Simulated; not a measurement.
Values are calculated unless marked as measured or tabulated.
Neutral darmstadtium, 110 electrons, occupied as [Rn] 5f14 6d9 7p1 (a chosen configuration; the ground configuration is not known). Code: a radial shooting solver on a logarithmic mesh with Libxc functionals. Model: scalar-relativistic Kohn-Sham, LDA (Slater exchange, Perdew-Wang correlation), spin-polarised, spherical densities, finite nucleus; open shells are filled with parallel spins first (spin-orbit coupling, left out, can overturn this in heavy ions); Fermi nuclear charge, rms radius 6.05 fm (estimated from 0.836 A^(1/3) + 0.57 fm).

Local quantities along the radius. ELF = 1/(1 + alpha^2) is the electron localisation function; alpha = (tau - tau_W)/tau_unif compares the Pauli kinetic energy density with that of the uniform gas (summed over spins); -r V(r) is the screened charge that the Kohn-Sham potential of spin up presents (atomic units); 4 pi r^2 rho is in e/bohr; s = |grad rho|/(2 (3 pi^2)^(1/3) rho^(4/3)) is the reduced gradient. tau is taken from the large components.

r (bohr)     ELF    alpha  -r V(r)  4 pi r^2 rho       s
0.0006361  1.000  0.01308    109.5         37.82   1.175
0.000883   1.000  0.01648    109.2         53.58   1.012
0.001236   1.000  0.02186    108.9         74.52  0.8871
0.001715   0.999  0.03050    108.5         99.39  0.8021
0.002381   0.998  0.04581    107.9         126.8  0.7511
0.003305   0.994  0.07577    107.1         152.3  0.7325
0.004588   0.980   0.1414    106.0         169.1  0.7447
0.00637    0.917   0.3015    104.6         170.5  0.7782
0.008913   0.667   0.7067    102.7         156.6  0.7839
0.01237    0.367    1.313    100.3         144.6  0.6327
0.01718    0.396    1.236    97.23         160.2  0.3605
0.02384    0.665   0.7105    93.33         205.2  0.2917
0.0331     0.746   0.5837    88.46         228.9  0.4005
0.04595    0.492    1.016    82.55         196.9  0.4750
0.0643     0.386    1.262    75.32         187.2  0.2436
0.08926    0.677   0.6911    67.15         226.9  0.2486
0.1239     0.523   0.9549    58.10         186.7  0.4201
0.172      0.396    1.236    48.46         156.8  0.1888
0.2388     0.704   0.6480    38.73         171.4  0.2927
0.3315     0.391    1.247    29.71         93.48  0.5185
0.4638     0.511   0.9788    21.35         71.18  0.2011
0.6439     0.606   0.8069    14.26         59.77  0.3933
0.8939     0.439    1.131    8.905         31.84  0.4798
1.241      0.546   0.9124    5.271         17.75  0.5223
1.723      0.472    1.057    3.014         8.390  0.7195
2.41       0.274    1.628    1.738         3.103   1.005
3.346      0.150    2.381    1.094         1.003   1.403
4.645      0.139    2.492   0.7520        0.3099   1.853
6.448      0.143    2.446   0.5328       0.08721   2.924
8.951      0.040    4.926   0.3351       0.01445   6.498
12.43      0.002    23.26   0.1600     0.0009346   20.08

On this mesh the ELF has minima near r = 0.015, 0.054, 0.15, 0.39, 0.89 bohr, which separate the shells, and maxima near 0.033 (0.75), 0.10 (0.68), 0.24 (0.70), 0.54 (0.65), 1.2 (0.55), 5.5 (0.15).

The run behind this took 0.47 s of wall time on one thread (processor not recorded).
